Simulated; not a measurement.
MMe3 with several metals: PBE0-D4/def2-TZVP single points on relaxed structures, gas phase. Core potentials for La, Y, no spin–orbit coupling. HOMO and LUMO are taken over both spins. The spins of the ions were chosen, not always searched. A dash marks a value that wasn't run or was left out as unsound. The structures are stationary points that may keep the symmetry of their start. Remarks come from the PBE and PBE0 runs and from stability tests at other levels; not every state was tested. HOMO above LUMO (over both spins in singlets and doublets, within one spin in higher multiplets; at PBE or PBE0), or a gap under 0.15 eV within one spin, warns that the state may not be the lowest or that an electron is smeared out.

```tsv
species	atoms	state	geometry	HOMO (eV)	LUMO (eV)	gap (eV)	vertical IE (eV)	vertical triplet (eV)	point group (within 0.1 Å)	remarks
ScMe3 (C3H9Sc)	13	singlet	PBE0-D4/def2-SVP	-6.72	-1.79	4.93	8.57	3.03	–	gap within one spin near zero at PBE or PBE0 (+1 doublet), HOMO above LUMO (+1 doublet), gap within one spin near zero at PBE or PBE0 (triplet), HOMO above LUMO (triplet)
TiMe3 (C3H9Ti)	13	doublet; oxidised ion singlet	PBE-D4/def2-SVP	-5.56	-1.18	4.38	7.15	–	–	–
YMe3 (C3H9Y)	13	singlet	PBE-D4/def2-SVP	-6.34	-1.75	4.59	8.19	3.19	C3	gap within one spin near zero at PBE or PBE0 (+1 doublet), HOMO above LUMO (+1 doublet), gap within one spin near zero at PBE or PBE0 (triplet), HOMO above LUMO (triplet)
```

(1) Estimate the rows for LaMe3 (C3H9La) (singlet, PBE0-D4/def2-SVP geometry).

(1) 
```
       species  atoms    state          geometry  HOMO (eV)  LUMO (eV)  gap (eV)  vertical IE (eV)  vertical triplet (eV)  point group (within 0.1 Å)                                                                                                            remarks
LaMe3 (C3H9La)     13  singlet  PBE0-D4/def2-SVP      -6.11      -1.63      4.48              7.82                   3.08                          C3  gap within one spin near zero at PBE or PBE0 (+1 doublet), gap within one spin near zero at PBE or PBE0 (triplet)
```

The gap (eV) runs from 4.38 (TiMe3) to 4.93 (ScMe3). The vertical IE (eV) runs from 7.15 (TiMe3) to 8.57 (ScMe3). The vertical triplet (eV) runs from 3.03 (ScMe3) to 3.19 (YMe3).

Wall time of the runs with 13 atoms in the input, where recorded: PBE0-D4/def2-TZVP single point (11 runs), 2.2 to 31 s each; PBE-D4/def2-SVP relaxation (2 runs), 13 to 27 s each; PBE0-D4/def2-SVP relaxation (2 runs), 28 to 29 s each. They ran on 4 threads of various Arm Neoverse and Intel Xeon processors. Launch command of the longest: `dft run in.yaml --threads 4 --pin off --events-out ev --progress --plain --max-ram 3916MiB`. This isn't a like-for-like benchmark. The hosts were shared, and the program was a development build.
